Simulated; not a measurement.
Geometry optimisation, DFT PBE, scalar-relativistic, plane waves, PAW.

input.yaml

```yaml
crystal:
  lattice:
    - [6.62, 0.0, 0.0]
    - [3.31, 4.681047, 0.0]
    - [0.0, 0.0, 19.02157]
  atoms:
    - { symbol: Ta, position: [-0.24999999, 0.49999999, 0.0525719] }
    - { symbol: Ta, position: [0.25000001, 0.49999999, 0.0525719] }
    - { symbol: Ta, position: [-0.24999999, 0.99999998, 0.0525719] }
    - { symbol: Ta, position: [0.25000001, 0.99999998, 0.0525719] }
    - { symbol: Ta, position: [0.0, 0.0, 0.17561765] }
    - { symbol: Ta, position: [0.5, 0.0, 0.17561765] }
    - { symbol: Ta, position: [1.0e-08, 0.49999999, 0.17561765] }
    - { symbol: Ta, position: [0.50000001, 0.49999999, 0.17561765] }
    - { symbol: Ta, position: [-0.24999999, 0.49999999, 0.29866341] }
    - { symbol: Ta, position: [0.25000001, 0.49999999, 0.29866341] }
    - { symbol: Ta, position: [-0.24999999, 0.99999998, 0.29866341] }
    - { symbol: Ta, position: [0.25000001, 0.99999998, 0.29866341] }
    - { symbol: Ta, position: [0.0, 0.0, 0.42170916] }
    - { symbol: Ta, position: [0.5, 0.0, 0.42170916] }
    - { symbol: Ta, position: [1.0e-08, 0.49999999, 0.42170916] }
    - { symbol: Ta, position: [0.50000001, 0.49999999, 0.42170916] }
    - { symbol: Ta, position: [0.33333334, 0.33333333, 0.58520776] }
basis:
  ecutwfc: 420.0
kpoints:
  mp_grid: { grid: [3, 4, 1] }
hamiltonian:
  xc: pbe
scf:
  occupations: { method: gaussian, width: 0.1 }
  lower_state_search: "off"
relax:
  f_tol: 0.03
  max_steps: 60
  adjacent_minimum: "off"
  constraints: [{ sites: [0, 1, 2, 3] }]
```

Launched with:

```bash
$ dft run input.yaml --threads 4 --pin off --max-ram 10240MiB --backend cpu --events-out ev --progress --plain --runs-dir out
```

**Question.** Where does it end, and by what steps?

**Answer.** The forces met the threshold. Limits of this set-up: coarse k mesh, slab without dipole correction, a typed lattice constant that wasn't relaxed here. After 12 steps the energy has fallen by 4.747 eV; Ta17 moved furthest, 1.61 Å.

```
step  energy less start (eV)  largest force component (eV/Å)  accepted
   0                  0.0000                           3.613       yes
   1                 -0.8786                           4.210       yes
   2                 -1.8313                           4.499       yes
   3                 -2.7941                           4.095       yes
   4                 -3.5259                           2.720       yes
   5                 -3.9562                           2.293       yes
   6                 -4.3185                           0.716       yes
   7                 -4.5584                           0.545       yes
   8                 -4.6932                           0.338       yes
   9                 -4.7377                           0.077       yes
  10                 -4.7437                           0.068       yes
  11                 -4.7466                           0.031       yes
  12                 -4.7473                           0.011       yes
```

```xyz
17
Lattice="6.6200 0.0000 0.0000 3.3100 4.6810 0.0000 0.0000 0.0000 19.0216" Properties=species:S:1:pos:R:3
Ta 0.000 2.341 1.000
Ta 3.310 2.341 1.000
Ta 1.655 4.681 1.000
Ta 4.965 4.681 1.000
Ta 0.000 0.002 3.254
Ta 3.312 -0.005 3.254
Ta 1.662 2.338 3.244
Ta 4.962 2.340 3.245
Ta 0.003 2.340 5.551
Ta 3.312 2.341 5.522
Ta 1.657 4.681 5.638
Ta 4.967 4.680 5.647
Ta -0.003 -0.075 8.041
Ta 3.317 0.076 8.041
Ta 1.571 2.337 7.818
Ta 5.056 2.346 7.811
Ta 3.323 2.340 9.724
```

Whether the end is a true minimum wasn't checked by a vibrational analysis.

The run took 41 s on 4 threads of AMD EPYC 9R45 96-Core Processor (Zen 5), with other jobs on the host, peak memory 1.8 GiB.
